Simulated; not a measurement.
C₄H₂F₄, SMILES `C=C(F)C(F)=C(F)F` at its PBE0-D4/def2-TZVP geometry, where that method's forces vanish. Charge 0, multiplicity 1.

```
atom    x (Å)    y (Å)    z (Å)
  C1   0.4404   0.4673   1.7774
  C2  -0.2757   0.1973   0.6966
  F3  -1.6106   0.2470   0.7225
  C4   0.2689  -0.1703  -0.5956
  F5   1.6031  -0.2289  -0.6502
  C6  -0.3985  -0.4513  -1.7148
  F7   0.2008  -0.7730  -2.8306
  F8  -1.6951  -0.4436  -1.8446
  H9   1.5181   0.4220   1.7370
 H10  -0.0512   0.7336   2.7024
```

Problem. For each bond, give half the difference of the two atoms' forces along it (eV/Å; positive pushes the atoms apart) under PBE-D4, r2SCAN-D4, B3LYP-D4, ωB97M-V in def2-TZVPP. (Estimate.)

Solution. Computed: 
```tsv
bond	length (Å)	PBE-D4	r2SCAN-D4	B3LYP-D4	ωB97M-V
C1–C2	1.324	0.41	0.22	0.00	-0.35
C1–H9	1.079	-0.02	-0.09	-0.08	-0.02
C1–H10	1.081	-0.03	-0.11	-0.09	-0.01
C2–F3	1.336	0.54	0.34	0.40	0.29
C2–C4	1.450	-0.60	-0.43	-0.15	0.37
C4–F5	1.337	0.51	0.32	0.40	0.33
C4–C6	1.333	0.22	0.09	-0.27	-0.63
C6–F7	1.307	0.48	0.20	0.33	0.33
C6–F8	1.303	0.45	0.19	0.34	0.34
```

B3LYP here is the variant with VWN-RPA as its local correlation; programs differ in this.

Wall times of runs on this molecule (10 atoms): PBE-D4/def2-TZVPP single point, 1.9 s; B3LYP-D4/def2-TZVPP single point, 3.5 s; wB97M-V/def2-TZVPP single point, 8.5 s; PBE0-D4/def2-TZVP vibrational analysis, 2.2 min. They ran on 8 threads of Arm Neoverse V1. The hosts were shared, and the program was a development build.
